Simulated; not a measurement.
Results of a calculation; reference values are marked as such.
Pa3+, configuration [Rn] 5f1.5 7s0.5 (fractional occupations, a model configuration). Level of theory: scalar-relativistic Kohn-Sham, OLYP, spin-unpolarised, spherical densities, point nucleus (a radial shooting solver on a logarithmic mesh with Libxc functionals).

Radial electron density D(r) = 4 pi r^2 rho(r):

```
   r/bohr * D(r) (the largest magnitude, 178, reaches the edge; | marks zero)
 0.003091 |                       *
 0.003599 |                          *
 0.004223 |                              *
 0.004956 |                                 *
 0.005769 |                                    *
  0.00677 |                                      *
 0.007882 |                                       *
 0.009249 |                                       *
  0.01077 |                                       *
  0.01264 |                                     *
  0.01471 |                                   *
  0.01726 |                                   *
   0.0201 |                                   *
  0.02358 |                                      *
  0.02746 |                                           *
  0.03222 |                                                *
  0.03781 |                                                     *
  0.04402 |                                                      *
  0.05165 |                                                   *
  0.06013 |                                               *
  0.07057 |                                           *
  0.08215 |                                           *
   0.0964 |                                               *
   0.1122 |                                                   *
   0.1317 |                                                   *
   0.1533 |                                            *
   0.1799 |                                   *
   0.2111 |                               *
   0.2458 |                                 *
   0.2885 |                                     *
   0.3358 |                                   *
   0.3941 |                           *
   0.4588 |                  *
   0.5384 |             *
   0.6268 |           *
   0.7355 |          *
   0.8562 |        *
    1.005 |     *
     1.17 |    *
    1.373 |  *
    1.611 |  *
    1.875 | *
    2.201 |*
    2.562 |*
    3.007 *
      3.5 *
    4.107 *
    4.782 *
    5.611 *
    6.533 *
    7.666 *
```

D(r) has 4 maxima, at r = 0.00875, 0.0430, 0.120, 0.298 bohr, and minima at 0.0175, 0.0758, 0.213 bohr, inside which lie 1.84, 10.84, 30.16 electrons.

The run behind this took 0.26 s on one thread (processor not recorded).
